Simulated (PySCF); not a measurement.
SMILES [Cl][Ge]([Cl])([Cl])[c]1ccc(cc1)[Si](Cl)(Cl)Cl (C6H4Cl6GeSi) (GFN2-xTB optimised geometry):

```
18

Si     3.377    -0.040     0.033
Cl     4.026    -0.350     1.922
Cl     4.030     1.760    -0.612
Cl     4.093    -1.490    -1.174
C      1.481    -0.056     0.009
C      0.763    -1.111    -0.549
C     -0.620    -1.108    -0.555
C     -1.314    -0.045     0.000
C     -0.616     1.011     0.565
C      0.766     1.004     0.568
Ge    -3.320    -0.045     0.000
Cl    -4.089    -1.034     1.730
Cl    -4.089    -1.060    -1.712
Cl    -4.093     1.943     0.000
H      1.291    -1.943    -0.989
H     -1.162    -1.933    -0.997
H     -1.155     1.842     0.999
H      1.298     1.834     1.007
```

Calculation: PBE0/def2-SVP run with PySCF.

What are the frontier orbital energies and the dipole moment?

HOMO-2 -9.01 eV, HOMO-1 -8.30 eV, HOMO -8.20 eV, LUMO -1.79 eV, LUMO+1 -1.16 eV; dipole moment 1.14 D.

On the same geometry PBE/def2-SVP run with PySCF gives HOMO-2 -7.61 eV, HOMO-1 -7.18 eV, HOMO -7.12 eV, LUMO -2.52 eV, LUMO+1 -2.10 eV; dipole moment 1.17 D.

Meta-Löwdin charges at PBE0/def2-SVP: Si1 0.89, Cl2 -0.24, Cl3 -0.24, Cl4 -0.24, C5 -0.22, C6 -0.09, C7 -0.09, C8 -0.16, C9 -0.09, C10 -0.08, Ge11 0.82, Cl12 -0.25, Cl13 -0.24, Cl14 -0.24, H15 0.12, H16 0.12, H17 0.12, H18 0.11.
